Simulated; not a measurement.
One change: `C[S][Al]([F])[F]` becomes `C=[CH][Al]([F])[F]`.

PBE0-D4/def2-TZVP geometries, multiplicity 1. Each molecule was computed in one conformer, which needn't be the lowest.

```
                                        property  `C[S][Al]([F])[F]`
            HOMO–LUMO gap (PBE0/def2-TZVPP) / eV                6.70
size of the dipole moment (B3LYP/def2-TZVPP) / D                2.25
             LUMO energy (B3LYP/def2-TZVPP) / eV               -1.25
         HOMO–LUMO gap (ωB97M-V/def2-TZVPP) / eV               10.51
           HOMO energy (ωB97M-V/def2-TZVPP) / eV               -9.80
           LUMO energy (ωB97M-V/def2-TZVPP) / eV                0.71
```

Task: What does the change do to each property? (Estimate.)

Result: The calculation gave: 
```
                                        property  `C=[CH][Al]([F])[F]`  shift
            HOMO–LUMO gap (PBE0/def2-TZVPP) / eV                  7.21   0.51
size of the dipole moment (B3LYP/def2-TZVPP) / D                  2.37   0.12
             LUMO energy (B3LYP/def2-TZVPP) / eV                 -1.59  -0.34
         HOMO–LUMO gap (ωB97M-V/def2-TZVPP) / eV                 11.40   0.89
           HOMO energy (ωB97M-V/def2-TZVPP) / eV                -10.82  -1.02
           LUMO energy (ωB97M-V/def2-TZVPP) / eV                  0.58  -0.13
```

With PBE0 the HOMO falls by 0.93 eV and the LUMO falls by 0.42 eV, so the gap widens by about 0.51 eV. PBE moves the HOMO by -1.04 eV and ωB97M-V by -1.02 eV. Dipoles are sizes alone; their direction can turn.

B3LYP here is the variant with VWN-RPA as its local correlation; programs differ in this.

Positive LUMOs are unbound, so they and the gaps depend on the basis.

Wall times of runs on species here (8 atoms): PBE0-D4/def2-TZVPP single point (2 runs), 3 to 7.5 s each; B97M-V/def2-TZVPP single point (2 runs), 8.5 to 22 s each; wB97M-V/def2-TZVPP single point (2 runs), 10 to 27 s each; PBE0-D4/def2-TZVP relaxation (2 runs), 22 to 71 s each; PBE0-D4/def2-TZVP vibrational analysis (2 runs), 1.9 to 4.4 min each. They ran on 2 threads (processor not recorded). The program was a development build.
